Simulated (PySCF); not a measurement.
# Working out the ionisation energy of Es

Es [Rn] 5f11 7s2 (high-spin determinant) → Es+ [Rn] 5f11 7s1 (high-spin determinant). Computed with PySCF 2.14 in cc-pVDZ-X2C, with the spin-free X2C one-electron Hamiltonian (Gaussian nucleus). Frozen: [Kr] 4d10 4f14. Energies in hartree (1 hartree = 27.21139 eV):

```csv
part,Es (lower),Es+ (upper)
UHF,-33818.511862,-33818.322166
MP2 opposite-spin,-0.745479,-0.715120
MP2 same-spin,-0.466692,-0.456129
```

Q: What does Hartree-Fock give?

A: (-33818.322166) − (-33818.511862) = 0.189696 hartree = 5.162 eV.

Q: What do MP2 and SCS-MP2 (6/5 opposite-spin, 1/3 same-spin) give?

A: The opposite-spin parts differ by 0.826 eV and the same-spin parts by 0.287 eV. MP2: 5.162 + (0.826) + (0.287) = 6.275 eV. SCS-MP2: 5.162 + 1.2 × (0.826) + (0.287)/3 = 6.249 eV.

A first-order spin-orbit estimate adds 0.000 eV to MP2 (valence and next inner shell), giving 6.275 eV against 6.368 eV (measured; NIST Atomic Spectra Database, ionization energies).

One determinant can mix LS terms or lose the atom's symmetry, so its energy needn't be that of a pure term.

A double-zeta basis recovers only part of the correlation energy.

What remains against the reference includes basis incompleteness, the frozen core and correlation beyond second order.

Timing: two of the runs behind this (PySCF) took 1.6 s of wall time each, on one thread of Arm Neoverse V1. The hosts were shared, so the times are rough. Work shared with other runs, such as the integrals, isn't counted.
